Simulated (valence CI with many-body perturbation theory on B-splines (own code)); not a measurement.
Missing levels of Lv¹¹¹⁺

Level of theory: relativistic CI+MBPT: three valence electrons over a frozen Dirac-Fock core [He], radial functions for each j: 11 s, 11 p, 9 d, 7 f, 5 g, 2 h, 1 i, with the one-electron correlation potential Σ1, the two-electron term Σ2, the three-electron term Σ3, Breit, model QED; selected CI, second order for the rest (own B-spline code, finite nucleus).

No measured spectrum was set against this ion. As an estimate, large intervals hold to a few tenths of a per cent, small ones and those within an open d or f shell to about a per cent. The start configuration was taken from a lighter ion of the sequence.

```tsv
Level	E (eV)
(2s^2 2p1/2) J=1/2	0
(2s 2p1/2^2) J=1/2	450
(2s^2 2p3/2) J=3/2	14031
(2s 2p1/2 2p3/2) J=3/2 [a]	?
(2s 2p1/2 2p3/2) J=5/2	?
(2s 2p1/2 2p3/2) J=3/2 [b]	14463
(2s 2p1/2 2p3/2) J=1/2	?
(2p1/2^2 2p3/2) J=3/2	14914
(2s 2p3/2^2) J=5/2	28347
(2s 2p3/2^2) J=1/2	28567
(2s 2p3/2^2) J=3/2	?
(2p1/2 2p3/2^2) J=3/2	28829
(2p1/2 2p3/2^2) J=5/2	28836
(2p1/2 2p3/2^2) J=1/2	28964
(2s^2 3s) J=1/2	?
(2s^2 3p1/2) J=1/2	34770
(2s 2p1/2 3s) J=1/2 [a]	34866
(2s 2p1/2 3s) J=3/2	34890
(2s 2p1/2 3p1/2) J=1/2 [a]	34957
(2s 2p1/2 3p1/2) J=3/2	?
```

Levels are named by their leading jj configuration (3d3/2^4 stands for four electrons in 3d with j = 3/2), which in mixed levels can hold well under half, so a name can repeat and another be missing. Letters in brackets count levels of one name in rising energy.

The levels stand in rising order. What does the calculation give for the missing energies?

(2s 2p1/2 2p3/2) J=3/2 [a] 14268; (2s 2p1/2 2p3/2) J=5/2 14297; (2s 2p1/2 2p3/2) J=1/2 14471; (2s 2p3/2^2) J=3/2 28571; (2s^2 3s) J=1/2 34645; (2s 2p1/2 3p1/2) J=3/2 34978.

Time and hardware: the calculation behind this took 1.8 min of wall time on one thread of Arm Neoverse V1. The host was shared with other jobs.
